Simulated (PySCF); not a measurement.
PySCF input for Cl₂H₂O₂Ti, SMILES [OH][Ti]([OH])([Cl])[Cl], multiplicity 1, PBE/def2-TZVP. Geometry: ωB97X-D3(BJ)/def2-SVP. The geometry has at least one imaginary mode, so it is a saddle point at that level. The spin state was assumed, not searched. The structure was generated by enumeration; whether it is a known compound was not checked. Other conformers were not sampled.

```python
import numpy as np
from pyscf import gto, scf, dft, lo
from pyscf.data import radii
from pyscf.prop.polarizability import rks as pol

mol = gto.M(
    atom='''
    Ti   -0.30807095    0.00004064   -0.00000000
    Cl    0.93344832    1.81083256    0.00000000
    Cl    0.94507720   -1.80269223    0.00000000
    O    -1.30526687   -0.00527061    1.41778014
    H    -2.13655147   -0.02747485    1.90015128
    O    -1.30526686   -0.00527061   -1.41778015
    H    -2.13655146   -0.02747484   -1.90015129
    ''',
    basis='def2-TZVP',
    charge=0,
    spin=0,
    symmetry=True,
    max_memory=1600,
    verbose=4,
)
mf = dft.RKS(mol, xc='pbe').density_fit(auxbasis='def2-universal-jkfit')
mf.grids.level = 3
mf.conv_tol = 1e-10
mf.max_cycle = 100
mf.kernel()
mf.analyze()

# [left out here: the lines that compute and print the populations, bond orders and multipoles]
```

Output:

```
PySCF version 2.14.0

[INPUT] verbose = 4
[INPUT] num. atoms = 7
[INPUT] num. electrons = 74
[INPUT] charge = 0
[INPUT] spin (= nelec alpha-beta = 2S) = 0
[INPUT] symmetry True subgroup None
[INPUT] Mole.unit = angstrom
[INPUT] Symbol           X                Y                Z      unit          X                Y                Z       unit  Magmom
[INPUT]  1 Ti    -0.308070950000   0.000040640000   0.000000000000 AA   -0.582169722435   0.000076798470   0.000000000000 Bohr   0.0
[INPUT]  2 Cl     0.933448320000   1.810832560000   0.000000000000 AA    1.763961676235   3.421977595845   0.000000000000 Bohr   0.0
[INPUT]  3 Cl     0.945077200000  -1.802692230000   0.000000000000 AA    1.785937074571  -3.406594601581   0.000000000000 Bohr   0.0
[INPUT]  4 O     -1.305266870000  -0.005270610000   1.417780140000 AA   -2.466596903768  -0.009960009409   2.679216169448 Bohr   0.0
[INPUT]  5 H     -2.136551470000  -0.027474850000   1.900151280000 AA   -4.037497129337  -0.051919941814   3.590765514442 Bohr   0.0
[INPUT]  6 O     -1.305266860000  -0.005270610000  -1.417780150000 AA   -2.466596884871  -0.009960009409  -2.679216188345 Bohr   0.0
[INPUT]  7 H     -2.136551460000  -0.027474840000  -1.900151290000 AA   -4.037497110440  -0.051919922916  -3.590765533339 Bohr   0.0

nuclear repulsion = 460.812740837064
point group symmetry = Cs
symmetry origin: [ 4.34126264e-09  6.12884161e-09 -2.29831554e-09]
symmetry axis x: [ 1.00000000e+00 -2.34466262e-09 -2.28148995e-10]
symmetry axis y: [-2.34466262e-09 -1.00000000e+00  2.55625766e-10]
symmetry axis z: [2.28148995e-10 2.55625795e-10 1.00000000e+00]
num. orbitals of irrep A' = 117
num. orbitals of irrep A" = 76
number of shells = 71
number of NR pGTOs = 326
number of NR cGTOs = 193
basis = def2-TZVP
ecp = {}


[settings echo left out]
init E= -1921.28848045106
HOMO (A') = -0.358889886773845  LUMO (A') = -0.174023110450405  gap/eV = 5.03048
cycle= 1 E= -1920.77350006486  delta_E= 0.515  |g|= 1.42  |ddm|= 2.59
HOMO (A") = -0.164813079663428  LUMO (A') = -0.155562876823019  gap/eV = 0.25171
cycle= 2 E= -1906.96946758098  delta_E= 13.8  |g|= 9.14  |ddm|= 3.35
HOMO (A") = -0.189070899217618  LUMO (A') = -0.0255014028749243  gap/eV = 4.45095
cycle= 3 E= -1920.75408124446  delta_E= -13.8  |g|= 1.42  |ddm|= 2.86
HOMO (A') = -0.263872410475529  LUMO (A') = -0.175796183789267  gap/eV = 2.39668
cycle= 4 E= -1920.84336106133  delta_E= -0.0893  |g|= 1.22  |ddm|= 1.22
HOMO (A') = -0.286264065067293  LUMO (A') = -0.130794697144782  gap/eV = 4.23054
cycle= 5 E= -1921.12626087287  delta_E= -0.283  |g|= 0.181  |ddm|= 0.624
HOMO (A') = -0.2680511971204  LUMO (A') = -0.119453757607715  gap/eV = 4.04354
cycle= 6 E= -1921.13231170354  delta_E= -0.00605  |g|= 0.0681  |ddm|= 0.158
HOMO (A') = -0.272148280593836  LUMO (A') = -0.118370446216806  gap/eV = 4.18451
cycle= 7 E= -1921.1334064014  delta_E= -0.00109  |g|= 0.00956  |ddm|= 0.0467
HOMO (A') = -0.272344707774786  LUMO (A') = -0.117974350121579  gap/eV = 4.20063
cycle= 8 E= -1921.13342024747  delta_E= -1.38e-05  |g|= 0.00479  |ddm|= 0.0078
HOMO (A') = -0.272352147945893  LUMO (A') = -0.118142533289683  gap/eV = 4.19626
cycle= 9 E= -1921.13342591809  delta_E= -5.67e-06  |g|= 0.000954  |ddm|= 0.00282
HOMO (A') = -0.272320222255249  LUMO (A') = -0.118176734599814  gap/eV = 4.19446
cycle= 10 E= -1921.1334261467  delta_E= -2.29e-07  |g|= 0.000111  |ddm|= 0.000675
HOMO (A') = -0.272317087560982  LUMO (A') = -0.118178252263114  gap/eV = 4.19433
cycle= 11 E= -1921.1334261484  delta_E= -1.7e-09  |g|= 5.33e-05  |ddm|= 0.000108
HOMO (A') = -0.272319420505571  LUMO (A') = -0.118178491947104  gap/eV = 4.19439
cycle= 12 E= -1921.13342614886  delta_E= -4.59e-10  |g|= 3.74e-05  |ddm|= 6.73e-05
HOMO (A') = -0.272320090188998  LUMO (A') = -0.118177852232962  gap/eV = 4.19442
cycle= 13 E= -1921.13342614926  delta_E= -4.01e-10  |g|= 3.24e-06  |ddm|= 3.39e-05
HOMO (A') = -0.272319867769846  LUMO (A') = -0.118177528109062  gap/eV = 4.19443
cycle= 14 E= -1921.13342614926  delta_E= -5.46e-12  |g|= 2.24e-06  |ddm|= 2.96e-06
HOMO (A') = -0.272319976393085  LUMO (A') = -0.118178225768075  gap/eV = 4.19441
Extra cycle  E= -1921.13342614925  delta_E= 1.59e-11  |g|= 1e-05  |ddm|= 5.41e-06
converged SCF energy = -1921.13342614925
**** SCF Summaries ****
Total Energy =                       -1921.133426149247953
Nuclear Repulsion Energy =             460.812740837063643
One-electron Energy =                -3563.535094378909889
Two-electron Energy =                 1181.588927392598180
Two-electron Coulomb Energy =         1297.430873337226785
DFT Exchange-Correlation Energy =     -115.841945944628634
HOMO-LUMO gap [eV] =                     4.194410678055729
Wave-function symmetry = A'
occupancy for each irrep:     A'   A"
                              26   11
**** MO energy ****
MO #1 (A' #1), energy= -177.760373296517 occ= 2
MO #2 (A' #2), energy= -100.639581798343 occ= 2
MO #3 (A' #3), energy= -100.639471902125 occ= 2
MO #4 (A' #4), energy= -19.5384366894243 occ= 2
[...]
 ** Mulliken pop  **
pop of  0 Ti 1s           2.00000
pop of  0 Ti 2s           1.99981
pop of  0 Ti 3s           1.99979
pop of  0 Ti 4s           0.33219
pop of  0 Ti 5s           0.00351
pop of  0 Ti 6s           0.00024
pop of  0 Ti 2px          1.99995
pop of  0 Ti 2py          1.99995
pop of  0 Ti 2pz          1.99995
pop of  0 Ti 3px          1.99925
pop of  0 Ti 3py          1.99963
pop of  0 Ti 3pz          1.99884
pop of  0 Ti 4px          0.00728
pop of  0 Ti 4py          0.00579
pop of  0 Ti 4pz          0.00702
pop of  0 Ti 5px          0.00159
pop of  0 Ti 5py          0.00218
pop of  0 Ti 5pz          0.00078
pop of  0 Ti 3dxy         0.55888
pop of  0 Ti 3dyz         0.45244
pop of  0 Ti 3dz^2        0.44881
pop of  0 Ti 3dxz         0.52801
pop of  0 Ti 3dx2-y2      0.46099
pop of  0 Ti 4dxy         0.00251
pop of  0 Ti 4dyz         0.00021
pop of  0 Ti 4dz^2        0.00227
pop of  0 Ti 4dxz         0.00203
pop of  0 Ti 4dx2-y2      0.00113
pop of  0 Ti 5dxy         0.00078
pop of  0 Ti 5dyz         0.00004
pop of  0 Ti 5dz^2        0.00038
pop of  0 Ti 5dxz         0.00044
pop of  0 Ti 5dx2-y2      0.00021
pop of  0 Ti 6dxy         0.00010
pop of  0 Ti 6dyz         0.00013
pop of  0 Ti 6dz^2        0.00026
pop of  0 Ti 6dxz         0.00019
pop of  0 Ti 6dx2-y2      0.00035
pop of  0 Ti 4f-3         0.00090
pop of  0 Ti 4f-2         0.00118
pop of  0 Ti 4f-1         0.00097
pop of  0 Ti 4f+0         0.00106
pop of  0 Ti 4f+1         0.00080
pop of  0 Ti 4f+2         0.00112
pop of  0 Ti 4f+3         0.00073
pop of  1 Cl 1s           1.99999
pop of  1 Cl 2s           1.99963
pop of  1 Cl 3s           1.91387
pop of  1 Cl 4s           0.00146
pop of  1 Cl 5s           0.00021
pop of  1 Cl 2px          1.99988
pop of  1 Cl 2py          1.99988
pop of  1 Cl 2pz          1.99989
pop of  1 Cl 3px          1.79302
pop of  1 Cl 3py          1.75095
pop of  1 Cl 3pz          1.87827
pop of  1 Cl 4px          0.00054
pop of  1 Cl 4py          0.00068
pop of  1 Cl 4pz          0.00059
pop of  1 Cl 5px          0.00014
pop of  1 Cl 5py          0.00019
pop of  1 Cl 5pz          0.00012
pop of  1 Cl 6px          0.00007
pop of  1 Cl 6py          0.00007
pop of  1 Cl 6pz          0.00009
pop of  1 Cl 3dxy         0.00439
pop of  1 Cl 3dyz         0.00198
pop of  1 Cl 3dz^2        0.00158
pop of  1 Cl 3dxz         0.00100
pop of  1 Cl 3dx2-y2      0.00325
pop of  1 Cl 4dxy         0.00020
pop of  1 Cl 4dyz         0.00020
pop of  1 Cl 4dz^2        0.00008
pop of  1 Cl 4dxz         0.00008
pop of  1 Cl 4dx2-y2      0.00028
pop of  1 Cl 4f-3         0.00016
pop of  1 Cl 4f-2         0.00009
pop of  1 Cl 4f-1         0.00007
pop of  1 Cl 4f+0         0.00007
pop of  1 Cl 4f+1         0.00004
pop of  1 Cl 4f+2         0.00002
pop of  1 Cl 4f+3         0.00016
pop of  2 Cl 1s           1.99999
pop of  2 Cl 2s           1.99963
pop of  2 Cl 3s           1.91388
pop of  2 Cl 4s           0.00148
pop of  2 Cl 5s           0.00021
pop of  2 Cl 2px          1.99988
pop of  2 Cl 2py          1.99988
pop of  2 Cl 2pz          1.99989
pop of  2 Cl 3px          1.79211
pop of  2 Cl 3py          1.75247
pop of  2 Cl 3pz          1.87790
pop of  2 Cl 4px          0.00054
pop of  2 Cl 4py          0.00068
pop of  2 Cl 4pz          0.00059
pop of  2 Cl 5px          0.00014
pop of  2 Cl 5py          0.00019
pop of  2 Cl 5pz          0.00012
pop of  2 Cl 6px          0.00007
pop of  2 Cl 6py          0.00007
pop of  2 Cl 6pz          0.00009
pop of  2 Cl 3dxy         0.00440
pop of  2 Cl 3dyz         0.00195
pop of  2 Cl 3dz^2        0.00158
pop of  2 Cl 3dxz         0.00102
pop of  2 Cl 3dx2-y2      0.00324
pop of  2 Cl 4dxy         0.00020
pop of  2 Cl 4dyz         0.00019
pop of  2 Cl 4dz^2        0.00008
pop of  2 Cl 4dxz         0.00008
pop of  2 Cl 4dx2-y2      0.00028
pop of  2 Cl 4f-3         0.00016
pop of  2 Cl 4f-2         0.00009
pop of  2 Cl 4f-1         0.00007
pop of  2 Cl 4f+0         0.00007
pop of  2 Cl 4f+1         0.00004
pop of  2 Cl 4f+2         0.00002
pop of  2 Cl 4f+3         0.00016
pop of  3 O 1s            1.99993
pop of  3 O 2s            1.65486
pop of  3 O 3s            0.00385
pop of  3 O 4s            0.00064
pop of  3 O 5s            0.00002
pop of  3 O 2px           1.54663
pop of  3 O 2py           1.75818
pop of  3 O 2pz           1.62177
pop of  3 O 3px           0.00380
pop of  3 O 3py           0.00368
pop of  3 O 3pz           0.00338
pop of  3 O 4px           0.00030
pop of  3 O 4py           0.00011
pop of  3 O 4pz           0.00017
pop of  3 O 3dxy          0.00018
pop of  3 O 3dyz          0.00019
pop of  3 O 3dz^2         0.00035
pop of  3 O 3dxz          0.00213
pop of  3 O 3dx2-y2       0.00167
pop of  3 O 4dxy          0.00001
pop of  3 O 4dyz          0.00003
pop of  3 O 4dz^2         0.00003
pop of  3 O 4dxz          0.00010
pop of  3 O 4dx2-y2       0.00010
pop of  3 O 4f-3          0.00008
pop of  3 O 4f-2          0.00012
pop of  3 O 4f-1          0.00002
pop of  3 O 4f+0          0.00019
pop of  3 O 4f+1          0.00020
pop of  3 O 4f+2          0.00047
pop of  3 O 4f+3          0.00022
pop of  4 H 1s            0.61218
pop of  4 H 2s            0.00842
pop of  4 H 3s            0.00718
pop of  4 H 2px           0.00083
pop of  4 H 2py           0.00133
pop of  4 H 2pz           0.00100
pop of  5 O 1s            1.99993
pop of  5 O 2s            1.65486
pop of  5 O 3s            0.00385
pop of  5 O 4s            0.00064
pop of  5 O 5s            0.00002
pop of  5 O 2px           1.54663
pop of  5 O 2py           1.75818
pop of  5 O 2pz           1.62177
pop of  5 O 3px           0.00380
pop of  5 O 3py           0.00368
pop of  5 O 3pz           0.00338
pop of  5 O 4px           0.00030
pop of  5 O 4py           0.00011
pop of  5 O 4pz           0.00017
pop of  5 O 3dxy          0.00018
pop of  5 O 3dyz          0.00019
pop of  5 O 3dz^2         0.00035
pop of  5 O 3dxz          0.00213
pop of  5 O 3dx2-y2       0.00167
pop of  5 O 4dxy          0.00001
pop of  5 O 4dyz          0.00003
pop of  5 O 4dz^2         0.00003
pop of  5 O 4dxz          0.00010
pop of  5 O 4dx2-y2       0.00010
pop of  5 O 4f-3          0.00008
pop of  5 O 4f-2          0.00012
pop of  5 O 4f-1          0.00002
pop of  5 O 4f+0          0.00019
pop of  5 O 4f+1          0.00020
pop of  5 O 4f+2          0.00047
pop of  5 O 4f+3          0.00022
pop of  6 H 1s            0.61218
pop of  6 H 2s            0.00842
pop of  6 H 3s            0.00718
pop of  6 H 2px           0.00083
pop of  6 H 2py           0.00133
pop of  6 H 2pz           0.00100
 [note: PySCF takes these on meta-Lowdin orbitals]
 ** Mulliken atomic charges  **
charge of    0Ti =      1.17532
charge of    1Cl =     -0.35318
charge of    2Cl =     -0.35344
charge of    3O =     -0.60341
charge of    4H =      0.36906
charge of    5O =     -0.60341
charge of    6H =      0.36906
Dipole moment(X, Y, Z, Debye): -4.57684, -0.07969,  0.00000
Mulliken charges [ 1.2183 -0.3334 -0.3335 -0.6084  0.3326 -0.6084  0.3326] spin [0. 0. 0. 0. 0. 0. 0.]
lowdin charges [-0.3203  0.1411  0.1408 -0.1597  0.1789 -0.1597  0.1789] spin [0. 0. 0. 0. 0. 0. 0.]
meta_lowdin charges [ 1.1753 -0.3532 -0.3534 -0.6034  0.3691 -0.6034  0.3691] spin [0. 0. 0. 0. 0. 0. 0.]
IAO charges [ 1.2002 -0.3602 -0.3605 -0.6258  0.3861 -0.6258  0.3861] spin [0. 0. 0. 0. 0. 0. 0.]
bond order Ti1-Cl2: Mayer 1.088, Wiberg (Lowdin) 1.805
bond order Ti1-Cl3: Mayer 1.088, Wiberg (Lowdin) 1.804
bond order Ti1-O4: Mayer 1.165, Wiberg (Lowdin) 1.763
bond order O4-H5: Mayer 0.867, Wiberg (Lowdin) 1.037
bond order Ti1-O6: Mayer 1.165, Wiberg (Lowdin) 1.763
bond order O6-H7: Mayer 0.867, Wiberg (Lowdin) 1.037
dipole / D [-4.5768 -0.0797  0.    ] traceless quadrupole (Buckingham) / D A [[  9.7336   0.3342   0.    ]
 [  0.3342 -12.0918  -0.    ]
 [  0.      -0.       2.3582]]
ESP charges [ 0.6381 -0.1877 -0.1896 -0.5799  0.4494 -0.5799  0.4494]
Isotropic polarizability 69.3943285905
Polarizability anisotropy 17.3141781145
```

The calculation finished and met its thresholds.

Cost: about 60 core-seconds (a rough figure).
